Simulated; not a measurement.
Geometry optimisation, DFT PBE-D3(BJ), scalar-relativistic, plane waves, PAW.

Input:

```yaml
crystal:
  lattice:
    - [7.36, 0.0, 0.0]
    - [-3.68, 6.373947, 0.0]
    - [0.0, 0.0, 14.9]
  atoms:
    - { symbol: Zr, position: [0.0, 0.0, 0.1644295] }
    - { symbol: S, position: [0.3333333, 0.1666667, 0.261745] }
    - { symbol: S, position: [0.1666667, 0.3333333, 0.0671141] }
    - { symbol: Zr, position: [0.0, 0.5, 0.1644295] }
    - { symbol: S, position: [0.3333333, 0.6666667, 0.261745] }
    - { symbol: S, position: [0.1666667, 0.8333333, 0.0671141] }
    - { symbol: Zr, position: [0.5, 0.0, 0.1644295] }
    - { symbol: S, position: [0.8333333, 0.1666667, 0.261745] }
    - { symbol: S, position: [0.6666667, 0.3333333, 0.0671141] }
    - { symbol: Zr, position: [0.5, 0.5, 0.1644295] }
    - { symbol: S, position: [0.8333333, 0.6666667, 0.261745] }
    - { symbol: S, position: [0.6666667, 0.8333333, 0.0671141] }
    - { symbol: Cu, position: [0.5836762, 0.1845995, 0.3738255], spin: 1.0 }
magnetization:
  spin_polarized: true
basis:
  ecutwfc: 420.0
kpoints:
  mp_grid: { grid: [2, 2, 1] }
hamiltonian:
  xc: pbe
  dispersion: d3bj
scf:
  occupations: { method: fermi_dirac, width: 0.05 }
  lower_state_search: "off"
relax:
  f_tol: 0.03
  max_steps: 60
  adjacent_minimum: "off"
```

Command:

```bash
$ dft run input.yaml --threads 2 --pin off --max-ram 5120MiB --backend cpu --events-out ev --progress --plain --runs-dir out
```

Q: Where does it end, and by what steps?

A: The forces met the threshold. Limits of this set-up: coarse k mesh, slab without dipole correction, a typed lattice constant that wasn't relaxed here. After 10 steps the energy has fallen by 1.531 eV; Cu13 moved furthest, 1.44 Å. Joined: Zr4–Cu13 (4.17 → 2.89 Å), Zr10–Cu13 (4.11 → 2.89 Å), S11–Cu13 (3.50 → 2.22 Å).

```csv
step,energy less start (eV),largest force component (eV/Å),accepted
0,0.0000,1.718,yes
1,-0.4637,1.641,yes
2,-0.7813,0.754,yes
3,-0.9117,0.270,yes
4,-0.9615,0.186,yes
5,-1.0334,0.358,yes
6,-1.1536,0.576,yes
7,-1.3199,0.653,yes
8,-1.4647,0.280,yes
9,-1.5297,0.071,yes
10,-1.5310,0.021,yes
```

```xyz
13
Lattice="7.3600 0.0000 0.0000 -3.6800 6.3739 0.0000 0.0000 0.0000 14.9000" Properties=species:S:1:pos:R:3
Zr -0.005 -0.073 2.512
S 1.783 0.959 4.067
S -0.005 2.036 1.070
Zr -1.816 3.131 2.509
S -0.005 4.177 4.003
S -1.859 5.247 1.069
Zr 3.675 -0.106 2.508
S 5.568 0.959 4.067
S 3.675 2.052 1.086
Zr 1.806 3.131 2.509
S 3.675 4.237 4.067
S 1.849 5.247 1.069
Cu 3.675 2.052 4.434
```

Whether the end is a true minimum wasn't checked by a vibrational analysis.

Time of the run: 110 s on 2 threads of Intel(R) Xeon(R) Platinum 8488C (Sapphire Rapids), with other jobs on the host, peak memory 1.3 GiB.
